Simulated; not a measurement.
Consider the redistribution: `BBC[SiH3]` + `BC(=C)CC` → `BBCC` + `BC(=C)C[SiH3]`.

Computed with an electronic-structure code on PBE0-D4/def2-TZVP structures; ΔE is electronic, products minus reactants. CCSD(T)/CBS is the MP2 limit (def2-TZVPP, def2-QZVPP) plus CCSD(T) − MP2 in def2-TZVPP, frozen cores. Functionals use def2-TZVPP. B3LYP here is the variant with VWN-RPA as its local correlation; programs differ in this. Each species was taken in one conformer, which may not be the lowest.

(1) Is it downhill or uphill in electronic energy at CCSD(T)/CBS, and by how much? (Best estimate.)

(2) What do these levels give: PBE0-D4, B3LYP-D4, ωB97X-V, ωB97M-V, PBE, r2SCAN, SCS-MP2/def2-TZVPP, CCSD(T)/def2-TZVPP, HF/def2-QZVPP, MP2/def2-QZVPP, HF/CBS(def2), MP2/CBS(def2)? (Estimate.)

Largest T1 diagnostic among the species: 0.012.

## Answers

(1) Computed: Uphill: ΔE = +25.0 kJ/mol.

(2) The calculation gave: PBE0-D4 23.2, B3LYP-D4 21.5, ωB97X-V 23.0, ωB97M-V 23.7, PBE 22.7, r2SCAN 23.8, SCS-MP2/def2-TZVPP 25.4, CCSD(T)/def2-TZVPP 25.3, HF/def2-QZVPP 23.5, MP2/def2-QZVPP 26.1, HF/CBS(def2) 23.6, MP2/CBS(def2) 25.9 kJ/mol.

Wall times of runs on species here (12 to 14 atoms): PBE0-D4/def2-TZVPP single point (4 runs), 2.1 to 4.3 s each; CCSD(T)/def2-TZVPP single point (4 runs), 2.5 to 9.7 min each. They ran on 2 to 4 threads of various Arm Neoverse and Intel Xeon processors. The hosts were shared, so the times are rough. The program was a development build.
